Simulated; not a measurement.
Two isomers of CH7NOSSi: A = `CO[SiH](N)S`, B = `C[Si](N)(O)S`.

Calculated with an electronic-structure code (gas phase, PBE0-D4/def2-TZVP geometries, no zero-point term in ΔE). CBS: MP2 limit from def2 TZ/QZ plus the TZ coupled-cluster correction, frozen cores. Functionals use def2-TZVPP. B3LYP here is the variant with VWN-RPA as its local correlation; programs differ in this. Each species was taken in one conformer, which may not be the lowest.

Question: Which is lower in electronic energy at CCSD(T)/CBS, and by how much? (Best estimate.)

Answer: The calculation gave: B, by 104.2 kJ/mol.

Question: Give E(B) − E(A) in kJ/mol with B2PLYP, CCSD(T)/def2-TZVPP, MP2/def2-TZVPP, r2SCAN-D4, B3LYP, LDA (SPW92), BLYP-D4. (Best estimate.)

Answer: the program gave: B2PLYP -98.1, CCSD(T)/def2-TZVPP -100.6, MP2/def2-TZVPP -107.1, r2SCAN-D4 -104.2, B3LYP -93.9, LDA (SPW92) -102.2, BLYP-D4 -94.4. None reverses the order clearly.

Question: Does the order hold for the free energy at 298.15 K (harmonic terms from PBE0-D4)? (An estimate is asked.)

Answer: the program gave: Yes: G(B) − G(A) = -103.3 kJ/mol, for one conformer each.

Largest T1 diagnostic: 0.011.

At CCSD(T), def2-SVP lies +23.0 kJ/mol from the extrapolated value and def2-TZVPP +3.6 kJ/mol. From BLYP to BHLYP (50 % exact exchange), in def2-TZVPP and without D4, E(B) − E(A) moves by −3.0 kJ/mol.

Wall-clock times of runs on species here (12 atoms): BLYP-D4/def2-TZVPP single point (2 runs), 0.9 to 1.9 s each; r2SCAN-D4/def2-TZVPP single point (2 runs), 1.7 to 4.5 s each; PBE0-D4/def2-TZVP relaxation (2 runs), 22 to 48 s each; CCSD(T)/def2-TZVPP single point (2 runs), 59 s to 2.8 min each. They ran on 4 threads of AMD EPYC 9R45 or Arm Neoverse V2. The hosts were shared, and the program was a development build.
